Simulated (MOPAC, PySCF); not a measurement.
[Hf(OCH3)3(F)], neutral singlet in the gas phase. 

Cartesian coordinates (Å):
```xyz
17

Hf     0.1918     0.4444     0.5651
O     -0.0126    -0.1635     2.3887
C     -0.1892    -0.6388     3.6826
H     -1.2613    -0.6792     3.9489
H      0.3177     0.0152     4.4150
H      0.2264    -1.6572     3.7926
O     -1.5355     0.8477    -0.2045
C     -2.7985     1.0581    -0.7451
H     -3.1503     2.0847    -0.5372
H     -3.5371     0.3538    -0.3200
H     -2.7892     0.9189    -1.8415
O      1.1014    -0.8966    -0.4898
C      1.6899    -1.9140    -1.2311
H      1.2520    -1.9719    -2.2445
H      1.5483    -2.8962    -0.7437
H      2.7763    -1.7436    -1.3409
F      1.2598     2.0578     0.5683
```
Charge 0, multiplicity 1.

All levels are single points at this geometry (r2SCAN-D4/def2-SVP); Pople sets use spherical d functions. Orbital energies aren't observables, and empty levels follow the basis.

TPSSh-D3(BJ)/def2-TZVP in PySCF gives dipole (D) = 2.65.

Problem. Estimate the dipole (D) from each of these levels: B3LYP-D3(BJ)/def2-TZVP in PySCF; B3LYP/6-311+G** (LANL2DZ on Hf) in PySCF; PBE/6-31G* (LANL2DZ on Hf) in PySCF; SVWN5/6-31G* (LANL2DZ on Hf) in PySCF; PM7 in MOPAC.

Solution. 
```tsv
level	dipole (D)
B3LYP-D3(BJ)/def2-TZVP in PySCF	2.69
B3LYP/6-311+G** (LANL2DZ on Hf) in PySCF	3.03
PBE/6-31G* (LANL2DZ on Hf) in PySCF	2.70
SVWN5/6-31G* (LANL2DZ on Hf) in PySCF	2.83
PM7 in MOPAC	4.15
```
